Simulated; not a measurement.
Born–Oppenheimer molecular dynamics of Cl3GaH2 (6 atoms, charge 0, multiplicity 1). It starts at the highest image of a converged band, a first-order saddle point between two minima.

All numbers below come from RKS PBE-D4/def2-SVP.

```yaml
ensemble: NVE (velocity Verlet)
time_step: 0.5 fs
steps_asked: 200
starting_velocities_drawn_for: 100 K
seed: 11037
```

Frames 0.5 fs apart, positions in Å, forces in eV/Å.

Velocities at 5.0 fs (Å/ps):

```
Ga -1.71 0.42 0.46
H -2.34 4.62 7.36
Cl 0.92 -1.13 -1.36
Cl 1.78 0.17 0.45
H -4.08 -7.52 0.61
Cl 0.86 0.20 -0.21
```

```xyz
6
Properties=species:S:1:pos:R:3:forces:R:3 time_fs=5.0 energy_less_start_eV=0.017 T=68
Ga -0.332 0.338 -0.264 0.02 0.06 -0.14
H 1.335 0.080 -0.296 0.09 0.08 -0.31
Cl -1.424 -0.475 -1.927 0.01 0.02 0.06
Cl -0.846 2.171 0.713 -0.08 0.08 0.05
H 1.091 -0.735 0.442 0.17 0.06 0.11
Cl 0.131 -1.408 1.385 -0.22 -0.30 0.23
6
Properties=species:S:1:pos:R:3:forces:R:3 time_fs=5.5 energy_less_start_eV=0.018 T=65
Ga -0.333 0.338 -0.263 0.04 0.06 -0.16
H 1.334 0.083 -0.293 0.08 0.08 -0.32
Cl -1.424 -0.475 -1.928 0.01 0.02 0.06
Cl -0.845 2.171 0.713 -0.09 0.09 0.05
H 1.089 -0.738 0.442 0.18 0.07 0.11
Cl 0.131 -1.408 1.385 -0.23 -0.32 0.25
6
Properties=species:S:1:pos:R:3:forces:R:3 time_fs=6.0 energy_less_start_eV=0.020 T=62
Ga -0.334 0.338 -0.263 0.05 0.06 -0.17
H 1.333 0.085 -0.290 0.08 0.08 -0.33
Cl -1.423 -0.476 -1.928 0.01 0.02 0.07
Cl -0.845 2.172 0.714 -0.09 0.10 0.06
H 1.087 -0.742 0.443 0.18 0.08 0.12
Cl 0.132 -1.408 1.385 -0.23 -0.33 0.26
6
Properties=species:S:1:pos:R:3:forces:R:3 time_fs=6.5 energy_less_start_eV=0.021 T=60
Ga -0.335 0.338 -0.263 0.07 0.06 -0.19
H 1.332 0.088 -0.289 0.07 0.07 -0.33
Cl -1.423 -0.476 -1.929 0.01 0.02 0.07
Cl -0.844 2.172 0.714 -0.10 0.11 0.06
H 1.086 -0.745 0.444 0.18 0.08 0.12
Cl 0.132 -1.408 1.385 -0.23 -0.35 0.27
6
Properties=species:S:1:pos:R:3:forces:R:3 time_fs=7.0 energy_less_start_eV=0.022 T=58
Ga -0.336 0.339 -0.263 0.09 0.06 -0.20
H 1.332 0.091 -0.288 0.06 0.07 -0.34
Cl -1.423 -0.477 -1.930 0.01 0.03 0.08
Cl -0.843 2.172 0.714 -0.11 0.11 0.07
H 1.086 -0.748 0.445 0.18 0.09 0.12
Cl 0.132 -1.408 1.385 -0.23 -0.36 0.28
6
Properties=species:S:1:pos:R:3:forces:R:3 time_fs=7.5 energy_less_start_eV=0.022 T=58
Ga -0.336 0.339 -0.263 0.12 0.06 -0.22
H 1.331 0.094 -0.288 0.05 0.06 -0.33
Cl -1.422 -0.477 -1.930 0.01 0.03 0.08
Cl -0.842 2.172 0.714 -0.12 0.12 0.07
H 1.086 -0.751 0.447 0.18 0.10 0.12
Cl 0.133 -1.408 1.385 -0.23 -0.37 0.28
6
Properties=species:S:1:pos:R:3:forces:R:3 time_fs=8.0 energy_less_start_eV=0.022 T=58
Ga -0.337 0.339 -0.262 0.14 0.06 -0.23
H 1.331 0.097 -0.288 0.03 0.05 -0.33
Cl -1.422 -0.478 -1.931 0.01 0.03 0.09
Cl -0.841 2.172 0.714 -0.13 0.13 0.08
H 1.086 -0.754 0.449 0.17 0.10 0.12
Cl 0.133 -1.408 1.385 -0.22 -0.37 0.28
6
Properties=species:S:1:pos:R:3:forces:R:3 time_fs=8.5 energy_less_start_eV=0.021 T=59
Ga -0.338 0.339 -0.262 0.17 0.06 -0.25
H 1.331 0.101 -0.290 0.02 0.04 -0.32
Cl -1.421 -0.478 -1.932 0.00 0.03 0.09
Cl -0.840 2.172 0.715 -0.13 0.13 0.09
H 1.087 -0.756 0.451 0.16 0.11 0.12
Cl 0.133 -1.408 1.385 -0.21 -0.37 0.28
6
Properties=species:S:1:pos:R:3:forces:R:3 time_fs=9.0 energy_less_start_eV=0.021 T=60
Ga -0.339 0.339 -0.262 0.20 0.06 -0.27
H 1.331 0.104 -0.292 0.00 0.03 -0.31
Cl -1.421 -0.479 -1.932 0.00 0.03 0.09
Cl -0.839 2.172 0.715 -0.14 0.14 0.09
H 1.088 -0.759 0.453 0.14 0.11 0.12
Cl 0.134 -1.408 1.385 -0.20 -0.37 0.27
6
Properties=species:S:1:pos:R:3:forces:R:3 time_fs=9.5 energy_less_start_eV=0.020 T=62
Ga -0.340 0.340 -0.262 0.22 0.06 -0.28
H 1.331 0.108 -0.295 -0.01 0.02 -0.29
Cl -1.420 -0.480 -1.933 0.00 0.03 0.10
Cl -0.839 2.172 0.715 -0.15 0.15 0.10
H 1.089 -0.760 0.456 0.13 0.11 0.12
Cl 0.134 -1.408 1.385 -0.19 -0.37 0.27
6
Properties=species:S:1:pos:R:3:forces:R:3 time_fs=10.0 energy_less_start_eV=0.019 T=64
Ga -0.341 0.340 -0.262 0.25 0.05 -0.30
H 1.331 0.111 -0.298 -0.03 0.01 -0.28
Cl -1.420 -0.480 -1.934 -0.01 0.03 0.10
Cl -0.838 2.173 0.716 -0.16 0.15 0.10
H 1.091 -0.762 0.459 0.11 0.11 0.12
Cl 0.134 -1.408 1.385 -0.17 -0.36 0.26
6
Properties=species:S:1:pos:R:3:forces:R:3 time_fs=10.5 energy_less_start_eV=0.018 T=66
Ga -0.341 0.340 -0.262 0.28 0.05 -0.32
H 1.330 0.115 -0.303 -0.04 0.00 -0.26
Cl -1.419 -0.481 -1.934 -0.01 0.03 0.11
Cl -0.837 2.173 0.716 -0.16 0.16 0.11
H 1.093 -0.764 0.462 0.09 0.11 0.12
Cl 0.135 -1.408 1.385 -0.15 -0.35 0.25
```

Of the whole run (100 fs, mean temperature of the second half 682 K): The conserved energy stayed within 0.015 meV per atom of its start (net change 0.0033 meV per atom), so the integration is sound. The system heated up, since it started high on the potential surface and ran downhill. A run of 0.1 ps of so small a system gives no equilibrium averages. The orbitals stay closed-shell, which can raise the energy where a bond breaks towards radicals; this wasn't checked here.

Time of the run: 5.7 min on 2 threads of Arm Neoverse V1, with other jobs on the host, peak memory 0.14 GiB.
